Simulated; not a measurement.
Species: I III. Configuration: [Kr] 4d10 5s2 5p3 (the NIST ground configuration).

All-electron calculation, Dirac Kohn-Sham, PBE, spin-unpolarised, spherical densities, finite nucleus; open shells are shared between the two j in proportion to 2j + 1; Fermi nuclear charge, rms radius 4.75 fm. Program: a radial shooting solver on a logarithmic mesh with Libxc functionals.

Energy parts (Ry):
| part | energy |
|---|---|
| total | -14235.30045 |
| kinetic | 15087.84316 |
| electron-nucleus | -34520.70036 |
| Hartree | 5559.48239 |
| exchange-correlation | -361.92564 |

Orbitals (lengths in bohr, moments of r in powers of bohr; r(max) is where P^2 peaks; r(90%) holds 90 % of the orbital's charge):
orbital,occ.,eigenvalue (Ry),r(90%),<r^4>,<r^2>,r(max)
1s1/2,2,-2423.904,0.0490,2.642e-06,0.001005,0.01754
2s1/2,2,-375.6568,0.181,0.0004493,0.01613,0.09925
2p1/2,2,-352.5610,0.162,0.0002869,0.01193,0.07613
2p3/2,4,-330.6044,0.169,0.0003443,0.01322,0.08093
3s1/2,2,-77.02600,0.462,0.01933,0.1127,0.2858
3p1/2,2,-67.47503,0.457,0.01844,0.1074,0.2723
3p3/2,4,-63.34294,0.473,0.02122,0.1155,0.2829
3d3/2,4,-46.51428,0.450,0.01730,0.09721,0.2300
3d5/2,6,-45.64540,0.455,0.01808,0.09956,0.2330
4s1/2,2,-14.75903,1.07,0.5632,0.6185,0.6809
4p1/2,2,-11.42537,1.13,0.7039,0.6801,0.6988
4p3/2,4,-10.62034,1.17,0.8125,0.7303,0.7230
4d3/2,4,-5.25955,1.39,1.615,0.9727,0.7731
4d5/2,6,-5.13307,1.41,1.698,0.9969,0.7817
5s1/2,2,-2.64439,2.71,23.16,3.954,1.673
5p1/2,1,-1.86445,3.15,41.94,5.244,1.884
5p3/2,2,-1.76951,3.26,48.34,5.637,1.955

The highest occupied level is 5p3/2 at -24.075 eV. The density falls to 0.001 e/bohr^3 at r = 3.91 bohr. The electron density at the nucleus is 2.49e+05 e/bohr^3.

Run time: the calculation behind this took 0.15 s on one thread (processor not recorded).
